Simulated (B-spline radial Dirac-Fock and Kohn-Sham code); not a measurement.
Method: Dirac-Fock orbitals of the configuration average with a finite nucleus. Computed with a radial atomic solver.

Q: This computed X-ray form factor belongs to an atom or ion in its tabulated ground configuration. Which?

```tsv
sin θ/λ (Å⁻¹)	f₀
0.12	78.770
0.18	76.204
0.21	74.655
0.54	54.746
0.78	43.673
0.94	38.185
2.4	15.236
4.2	8.596
5.06	6.546
```

A: Pu¹³⁺, with 81 electrons in [Xe] 4f14 5d10 6s2 6p1. f₀ tends to the number of electrons as s goes to zero, which the first rows give only roughly, and the rate of fall reflects the nuclear charge, 94.

Q: This computed X-ray form factor belongs to an atom or ion in its tabulated ground configuration. Which?

```tsv
sin θ/λ (Å⁻¹)	f₀
0.1	6.999
0.45	6.983
0.8	6.945
1	6.915
1.6	6.785
3	6.289
4	5.813
5	5.283
6	4.739
```

A: Sg⁹⁹⁺, with 7 electrons in [He] 2s2 2p3. f₀ tends to the number of electrons as s goes to zero, which the first rows give only roughly, and the rate of fall reflects the nuclear charge, 106.

Q: This computed X-ray form factor belongs to an atom or ion in its tabulated ground configuration. Which?

```
sin θ/λ (Å⁻¹)     f₀
          0.1  9.998
         0.12  9.997
         0.18  9.993
         0.21  9.991
         0.38  9.971
         0.56  9.936
         1.01  9.794
         1.22  9.702
         1.49  9.560
```

A: U⁸²⁺, with 10 electrons in [He] 2s2 2p6. f₀ tends to the number of electrons as s goes to zero, which the first rows give only roughly, and the rate of fall reflects the nuclear charge, 92.

Q: This computed X-ray form factor belongs to an atom or ion in its tabulated ground configuration. Which?

| sin θ/λ (Å⁻¹) | f₀ |
| --- | --- |
| 0.15 | 27.890 |
| 0.4 | 27.228 |
| 0.5 | 26.807 |
| 0.7 | 25.725 |
| 1.1 | 22.820 |
| 1.4 | 20.264 |
| 1.6 | 18.511 |
| 3 | 9.004 |
| 3.5 | 7.278 |

A: Pt⁵⁰⁺, with 28 electrons in [Ar] 3d10. f₀ tends to the number of electrons as s goes to zero, which the first rows give only roughly, and the rate of fall reflects the nuclear charge, 78.
